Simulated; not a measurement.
Calculated with an electronic-structure code (gas phase, PBE0-D4/def2-TZVP geometries, no zero-point term in ΔE). CBS: MP2 limit from def2 TZ/QZ plus the TZ coupled-cluster correction, frozen cores. This one scheme is used for every species. DFT in def2-TZVPP. B3LYP here is the variant with VWN-RPA as its local correlation; programs differ in this. For Ge outer-core shells are correlated without core-valence functions, which leaves a few kJ/mol of doubt a bond. Scalar relativity is left out up to krypton. Each species was taken in one conformer, which may not be the lowest.

`CB[CH2][AlH2]` + `[SH][GeH3]` → `CB[S][GeH3]` + `[CH3][AlH2]`  (ligand exchange at a B–C bond)

```tsv
level	ΔE (kJ/mol)	difference from CCSD(T)/CBS
B3LYP-D4	-57.8	-0.2
B2PLYP	-58.9	-1.3
HF/def2-TZVPP	-56.3	1.3
MP2/def2-TZVPP	-60.9	-3.3
SCS-MP2/def2-TZVPP	-59.2	-1.6
CCSD/def2-TZVPP	-56.1	1.5
CCSD(T)/def2-TZVPP	-57.8	-0.2
HF/def2-QZVPP	-55.0	2.6
MP2/CBS(def2)	-60.7	-3.1
CCSD/CBS(def2)	-56.0	1.6
CCSD(T)/CBS	-57.6	0
```

Largest T1 diagnostic among the species: 0.013.

CCSD(T)/CBS has its own doubt, a few kJ/mol and more with outer-core shells, so smaller differences from it don't rank the levels.

Wall-clock times of runs on species here (6 to 12 atoms): PBE0-D4/def2-TZVPP single point (4 runs), 1.2 to 3.4 s each on 2 to 4 threads; CCSD(T)/def2-QZVPP single point, 6.2 min on 2 threads. They ran on AMD EPYC 7B13 or Intel Xeon Platinum 8488C (where recorded). Some hosts were shared with other jobs. The program was a development build.
